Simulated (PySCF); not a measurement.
Si(F)(OH)2(NH2) (FH4NO2Si), SMILES [Si](F)(O)(N)O. Heavy atoms are numbered as in [NH2:1][Si:2]([OH:3])([OH:4])[F:5]. Hydrogens are named by the atom that carries them.

Coordinates come from a B3LYP-D3(BJ)/def2-SVP optimisation. The structure was generated by enumeration, and PubChem lists no compound with its InChIKey, so it may never have been made. The values are those of a single conformer.

Method: PBE0/def2-TZVP (PySCF).

ESP charges are fitted to the potential on shells at 1.4 to 2.0 van der Waals radii. Atomic charges (e), one atom of each kind:

```
atom      ESP fit  Löwdin  meta-Löwdin  Mulliken    IAO
--------  -------  ------  -----------  --------  -----
N1 (NH2)    -1.14   -0.24        -0.76     -0.63  -0.89
Si2          1.21   -0.26         1.58      0.83   1.73
O3 (OH)     -0.74   -0.11        -0.76     -0.53  -0.81
F5          -0.36   -0.01        -0.52     -0.33  -0.55
H on N1      0.43    0.17         0.25      0.25   0.29
H on O3      0.44    0.19         0.36      0.33   0.38
```

Computed Mayer and Wiberg (Löwdin basis) orders of the bonds:
```json
[
 {"bond": "N1–Si2", "Mayer": "1.20", "Wiberg": "1.53"},
 {"bond": "Si2–O3", "Mayer": "1.21", "Wiberg": "1.66"},
 {"bond": "Si2–O4", "Mayer": "1.22", "Wiberg": "1.67"},
 {"bond": "Si2–F5", "Mayer": "1.09", "Wiberg": "1.65"}
]
```
